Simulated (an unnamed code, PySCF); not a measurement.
Gas-phase reaction R1 → P1 + P2, each structure at its B3LYP-D3(BJ)/def2-SVP stationary point, reached from a drawn start (curvature not checked).
R1, Cl2Fe (SMILES [Cl][Fe][Cl]) (charge 0, multiplicity 5):
```xyz
3

Fe     0.000     0.000     0.000
Cl     2.152    -0.004     0.008
Cl    -2.152     0.004    -0.008
```
P1, ClFe (SMILES [Cl][Fe]) (charge 0, multiplicity 6, Z-matrix in Å and degrees):
```
Fe
Cl 1 2.2000
```
P2: Cl atom, charge 0, multiplicity 2.

```json
[
 {"level": "HF/def2-SVP", "reaction energy (eV)": "3.249", "cost": "-"},
 {"level": "HF/def2-QZVPP", "reaction energy (eV)": "3.321", "cost": "-"},
 {"level": "PBE/def2-TZVPP", "reaction energy (eV)": "4.968", "cost": "×1"},
 {"level": "BLYP/def2-TZVPP", "reaction energy (eV)": "4.809", "cost": "×1"},
 {"level": "B3LYP/def2-TZVPP", "reaction energy (eV)": "4.691", "cost": "×2"},
 {"level": "M06-2X/def2-TZVPP", "reaction energy (eV)": "4.543", "cost": "-"},
 {"level": "wB97M-V/def2-TZVPP", "reaction energy (eV)": "4.942", "cost": "×8"},
 {"level": "SCS-MP2/def2-SVP", "reaction energy (eV)": "4.178", "cost": "-"},
 {"level": "SCS-MP2/def2-TZVPP", "reaction energy (eV)": "4.613", "cost": "-"},
 {"level": "SCS-MP2/def2-QZVPP", "reaction energy (eV)": "4.772", "cost": "-"},
 {"level": "CCSD/def2-TZVPP", "reaction energy (eV)": "4.434", "cost": "-"},
 {"level": "CCSD/def2-QZVPP", "reaction energy (eV)": "4.567", "cost": "-"},
 {"level": "CCSD(T)/def2-TZVPP", "reaction energy (eV)": "4.555", "cost": "×1"},
 {"level": "CCSD(T)/CBS(def2-TZVPP, def2-QZVPP)", "reaction energy (eV)": "4.803", "cost": "×7*"}
]
```

P less R. No zero-point or thermal terms; open shells are unrestricted; no spin–orbit coupling. The spin states of the d-block species are the ones drawn and need not be the lowest.

Frozen-core correlation throughout. CBS(a, b) extrapolates the correlation energy as X⁻³ and adds the Hartree–Fock energy of set b.

The values were computed with the unnamed code (Gaussian orbitals); PySCF for M06-2X. No computed number here is a measurement.

Costs are rough ratios of core time to PBE/def2-TZVPP (about 2.0 min over the structures, on one shared machine); a dash marks a level with no comparable run of its own. A star marks coupled-cluster runs past 200 virtual orbitals, where the program's memory plan changes under this machine's limit, so their costs aren't comparable with smaller runs.

The unnamed code is an electronic-structure program.
